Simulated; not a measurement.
Β-hydrogen elimination

Start structure (CH₃BF₂O, singlet), relaxed at PBE0-D4/def2-TZVP:

```tsv
atom	x (Å)	y (Å)	z (Å)
B1	-0.7597	-0.4939	0.9720
O2	-0.0057	-0.7266	-0.1082
C3	0.6363	0.3088	-0.8310
H4	0.4278	1.2914	-0.4040
F5	-0.9712	0.7240	1.4582
F6	-1.3259	-1.5122	1.5934
H7	1.7121	0.1281	-0.8169
H8	0.2862	0.2804	-1.8637
```

The step: CH₃BF₂O ([CH3][O][B]([F])[F]) → BHF₂ ([F][BH][F]) + CH₂O ([CH2][O]) (still joined by a long B–O bond); bonds formed: B1–H4; bonds broken: C3–H4; bonds weakened to dative contacts: B1–O2. Basis: def2-TZVPP and def2-QZVPP; cores frozen in the correlated methods. Extrapolation: Hartree–Fock as exp(−7.88 √X), correlation as X^−2.97. Energies below are by CCSD(T) at an estimated basis limit (MP2 extrapolated from triple and quadruple zeta, plus CCSD(T) − MP2 in triple zeta).

Task: What are the electronic barrier and the energy of the step, from the start structure to the end structure? (Judge from chemistry; the value comes from the calculation.)

Result: By the calculation: Barrier 316.5 kJ/mol; step energy 205.9 kJ/mol (uphill); reverse barrier, their difference, 110.6 kJ/mol. Barrier and step energy count from the start structure, the reverse barrier from the end structure.

The saddle point: One imaginary mode of 546i cm⁻¹.
```tsv
pair	start (Å)	saddle (Å)	end (Å)
B1–H4	2.55	1.25	1.20
B1–O2	1.34	1.82	1.83
C3–H4	1.09	1.82	3.23
```

Zero-point energy (harmonic, PBE0-D4): ZPE is 138.9 kJ/mol at the start and 124.2 kJ/mol at the saddle, so the barrier goes from 316.5 to 301.7 kJ/mol.

The T1 diagnostic stays at or below 0.016.

Labels in which every atom is bracketed show which atoms are joined, not bond orders.

For scale, one of the runs: CCSD(T)/def2-TZVPP, 197 basis functions (an equivalent command: `dft run in.yaml --threads 4`). Time: 61 s of wall clock on 4 CPU threads; the host was shared. Peak host memory: 2.6 GiB.
